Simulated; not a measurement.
Reactions of `[CH3][AlH][SiH](O)F`.

Computed with an electronic-structure code on PBE0-D4/def2-TZVP structures; ΔE is electronic, products minus reactants. CCSD(T)/CBS is the MP2 limit (def2-TZVPP, def2-QZVPP) plus CCSD(T) − MP2 in def2-TZVPP, frozen cores. This one scheme is used for every species. Functionals use def2-TZVPP. B3LYP here is the variant with VWN-RPA as its local correlation; programs differ in this. One conformer a species, not always the lowest.

```
                                                                       reaction  CCSD(T)/CBS(def2) (kJ/mol)
                     `[CH3][AlH][SiH](O)F` + H₂O → `O[SiH](O)F` + `[CH3][AlH2]`                        -136
                    `[CH3][AlH][SiH](O)F` + H₂O → `[CH3][AlH][OH]` + `O[SiH2]F`                        -161
`[CH3][AlH][SiH](O)F` + `C[SiH](N)O` → `C[Si@H](O)N[Si@@H](O)F` + `[CH3][AlH2]`                        -109
                 `[CH3][AlH][SiH](O)F` + `BC` → `B[CH2][AlH][CH3]` + `O[SiH2]F`                           ?
           `[CH3][AlH][SiH](O)F` + `CSC(C)C` → `CSC(C)(C)C` + `O[SiH](F)[AlH2]`                          30
                               `[CH3][AlH][SiH](O)F` → `[CH3][AlH2]` + `O[Si]F`                         121
                    `[CH3][AlH][SiH](O)F` + HCl → `[CH3][AlH][Cl]` + `O[SiH2]F`                           ?
     `[CH3][AlH][SiH](O)F` + `S[SiH2]Cl` → `O[SiH](F)S[SiH2]Cl` + `[CH3][AlH2]`                           ?
                           `[CH3][AlH][SiH](O)F` + H₂ → `O[SiH](F)[AlH2]` + CH₄                         -26
                     `[CH3][AlH][SiH](O)F` + NH₃ → `N[SiH](O)F` + `[CH3][AlH2]`                         -91
```

**Question.** Fill in the missing values. (Best estimate.)

**Answer.** The calculation gave: `[CH3][AlH][SiH](O)F` + `BC` → `B[CH2][AlH][CH3]` + `O[SiH2]F`: -58.8 kJ/mol; `[CH3][AlH][SiH](O)F` + HCl → `[CH3][AlH][Cl]` + `O[SiH2]F`: -193.2 kJ/mol; `[CH3][AlH][SiH](O)F` + `S[SiH2]Cl` → `O[SiH](F)S[SiH2]Cl` + `[CH3][AlH2]`: -89.7 kJ/mol.

Largest T1 diagnostic: 0.015, for `O[Si]F`.

Wall-clock times of runs on species here (2 to 18 atoms): PBE0-D4/def2-TZVPP single point (22 runs), 0.05 to 4.2 s each on 2 to 4 threads, plus one NVIDIA H100 GPU for 3 of the runs; PBE0-D4/def2-TZVP vibrational analysis (19 runs), 0.15 s to 4.4 min each on 2 to 4 threads. They ran on various AMD EPYC and Arm Neoverse processors (where recorded). Some hosts and some GPUs were shared with other jobs. The program was a development build.
